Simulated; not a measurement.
Reactions of CH7AlOSSi (`C[O][AlH][S][SiH3]`).

Program: an electronic-structure code. Geometries: PBE0-D4/def2-TZVP. ΔE: electronic, gas phase. CCSD(T)/CBS adds triple-zeta CCSD(T) − MP2 to the extrapolated MP2 energy (def2 sets, frozen cores). This one scheme is used for every species, atoms too. Functionals use def2-TZVPP. Open shells (•) are unrestricted, without spin–orbit coupling. Spin–orbit coupling would lower the free atoms: a little for Al, C, O, S, Si. Each species was taken in one conformer, which may not be the lowest. Close contacts that the SMILES don't draw, and that count in the energies: H···Al 2.00 Å in `N[SiH2][AlH][S][SiH3]`; S···Al 2.50 Å in `[AlH2][O]CS[SiH3]`.

| reaction | B2PLYP (eV) | PBE0-D4 (eV) |
| --- | --- | --- |
| `C[O][AlH][S][SiH3]` + `[NH2][Al]([OH])[F]` → `[NH2][Al]([F])[O][SiH3]` + `C[O][AlH][SH]` | -0.62 | -0.43 |
| `C[O][AlH][S][SiH3]` + `C#C[SiH2]N` → `N[SiH2][AlH][S][SiH3]` + `C#COC` | 2.80 | 2.33 |
| `C[O][AlH][S][SiH3]` + `C[SiH3]` → `[SiH3][CH2][AlH][S][SiH3]` + CH₃OH | 1.35 | 1.17 |
| `C[O][AlH][S][SiH3]` + H–F → `[F][AlH][S][SiH3]` + CH₃OH | -0.56 | -0.50 |
| `C[O][AlH][S][SiH3]` + H–F → `C[O][AlH][F]` + `[SiH3]S` | -0.83 | -0.60 |
| `C[O][AlH][S][SiH3]` + `B[SiH2]N` → `B[SiH2]N[SiH3]` + `C[O][AlH][SH]` | 0.03 | 0.13 |
| `C[O][AlH][S][SiH3]` + `OBOCF` → `FCOBO[SiH3]` + `C[O][AlH][SH]` | -0.32 | -0.14 |
| `C[O][AlH][S][SiH3]` → `[AlH2][O]CS[SiH3]` | 1.55 | 1.39 |
| `C[O][AlH][S][SiH3]` → Al• + C• + 7 H• + O• + S• + Si• | 41.40 | 41.65 |
| `C[O][AlH][S][SiH3]` + H₂S → `C[O][AlH][SH]` + `[SiH3]S` | 0.02 | 0.07 |

(1) Give the CCSD(T)/CBS values in the same order. (Best estimate.)

Largest T1 diagnostic: 0.018, for Al•.

## Answers

(1) Computed: -0.53, 2.76, 1.23, -0.51, -0.68, 0.06, -0.26, 1.48, 42.12, 0.07 eV.

Wall times of runs on species here (2 to 14 atoms): PBE0-D4/def2-TZVPP single point (20 runs), 0.15 to 7.5 s each; PBE0-D4/def2-TZVP relaxation (20 runs), 0.6 to 99 s each; CCSD(T)/def2-TZVPP single point (20 runs), 0.25 s to 20 min each; PBE0-D4/def2-TZVP vibrational analysis (16 runs), 1.2 s to 5.4 min each. They ran on 2 to 4 threads of various Arm Neoverse and Intel Xeon processors (where recorded). Some hosts were shared, and the program was a development build.
